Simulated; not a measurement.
Mulliken charges of `C[Se][Zr]([F])([F])[F]` from PBE/def2-TZVPP (PBE0-D4/def2-TZVP geometry).

```json
{"atom": "C1", "x (Å)": "0.116", "y (Å)": "-1.280", "z (Å)": "0.927", "charge (e)": "-0.301"}
{"atom": "Se2", "x (Å)": "1.508", "y (Å)": "-0.761", "z (Å)": "-0.374", "charge (e)": "-0.174"}
{"atom": "Zr3", "x (Å)": "-0.009", "y (Å)": "1.204", "z (Å)": "-0.937", "charge (e)": "1.073"}
{"atom": "F4", "x (Å)": "-1.687", "y (Å)": "0.522", "z (Å)": "-1.505", "charge (e)": "-0.334"}
{"atom": "F5", "x (Å)": "0.796", "y (Å)": "2.262", "z (Å)": "-2.282", "charge (e)": "-0.329"}
{"atom": "F6", "x (Å)": "-0.306", "y (Å)": "2.207", "z (Å)": "0.647", "charge (e)": "-0.334"}
{"atom": "H7", "x (Å)": "-0.250", "y (Å)": "-2.266", "z (Å)": "0.653", "charge (e)": "0.142"}
{"atom": "H8", "x (Å)": "0.569", "y (Å)": "-1.293", "z (Å)": "1.915", "charge (e)": "0.142"}
{"atom": "H9", "x (Å)": "-0.738", "y (Å)": "-0.595", "z (Å)": "0.955", "charge (e)": "0.115"}
```

Problem. By hand: the dipole of these point charges (1 e Å = 4.8032 D).

Solution. Σ q r = (0.057, -0.420, 0.292) e Å, of length 0.515 e Å = 2.47 D.

Problem. How does the dipole of the full density compare? (Estimate.)

Solution. The calculation gave: (-0.065, -0.231, 0.223) e Å, 1.57 D; the point charges give 1.57 times that, at 20° from its direction.

Point charges leave out the atoms' own dipoles, such as those of lone pairs, and Mulliken's split depends on the basis, so the two needn't agree.

Wall-clock times of runs on this molecule (9 atoms): PBE0-D4/def2-TZVPP single point, 6.5 s; PBE0-D4/def2-TZVP vibrational analysis, 4.4 min; PBE0-D4/def2-TZVP relaxation, 4.7 min. They ran on 4 threads of Arm Neoverse V1. The hosts were shared with other jobs. The program was a development build.
